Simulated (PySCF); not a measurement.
## 17O chemical shifts

Non-relativistic Hamiltonian, rapidly exchanging positions averaged, a single conformation, no solvent. Shieldings: GIAO PBE0/pcSseg-1; coordinates at the GFN2-xTB level; PySCF 2.14.

Shieldings were converted by a linear fit to measured shifts: 17O (scatter 10.7 ppm rms, 12.2 ppm with the 3 outliers that the fit left out vs liquid water, solution or neat liquid). Occasional misses reach two or three times the rms, and more in compound classes unlike the fitted ones.

Question: Give the 17O shifts of `C[Si@@H]1N[Si@@H](O)N[SiH2]1`, `CC(C)O[SiH2][SiH]([SiH3])[SiH3]`, `C=C(OCC)C(=O)C=O`, `CCO[Si@H](O)[SiH2][SiH2]Cl`, `CS[SiH2]OC(C)(C)C`, `O=CO[C@@H]1CC[C@H]2O[C@@H]12`.

Answer: 
| compound | environment | δ (ppm) |
| --- | --- | --- |
| C[Si@@H]1N[Si@@H](O)N[SiH2]1 | oxygen bonded to Si, H | 22.4 |
| CC(C)O[SiH2][SiH]([SiH3])[SiH3] | oxygen bonded to C, Si | 8.4 |
| [CH2:1]=[C:2]([O:3][CH2:4][CH3:5])[C:6](=[O:7])[CH:8]=[O:9] | O9: aldehyde oxygen | 613.4 |
| [CH2:1]=[C:2]([O:3][CH2:4][CH3:5])[C:6](=[O:7])[CH:8]=[O:9] | O7: ketone oxygen | 529.8 |
| [CH2:1]=[C:2]([O:3][CH2:4][CH3:5])[C:6](=[O:7])[CH:8]=[O:9] | O3: ether oxygen | 90.7 |
| [CH3:1][CH2:2][O:3][Si@H:4]([OH:5])[SiH2:6][SiH2:7][Cl:8] | O3: oxygen bonded to C, Si | 44.5 |
| [CH3:1][CH2:2][O:3][Si@H:4]([OH:5])[SiH2:6][SiH2:7][Cl:8] | O5: oxygen bonded to Si, H | 29.2 |
| CS[SiH2]OC(C)(C)C | oxygen bonded to C, Si | 25.2 |
| [O:1]=[CH:2][O:3][C@@H:4]1[CH2:5][CH2:6][C@H:7]2[O:8][C@@H:9]12 | O1: ester carbonyl oxygen | 357.0 |
| [O:1]=[CH:2][O:3][C@@H:4]1[CH2:5][CH2:6][C@H:7]2[O:8][C@@H:9]12 | O3: ester alkoxy oxygen | 165.8 |
| [O:1]=[CH:2][O:3][C@@H:4]1[CH2:5][CH2:6][C@H:7]2[O:8][C@@H:9]12 | O8: ether oxygen | -16.0 |

Run times: 6 timed runs behind this (PBE0/pcSseg-1 NMR shielding; inputs of 17 to 24 atoms) took 15 to 78 s of wall time each (median 41 s), on one thread of various Arm Neoverse and Intel Xeon processors (where recorded). Some hosts were shared with other jobs, which can slow a run.
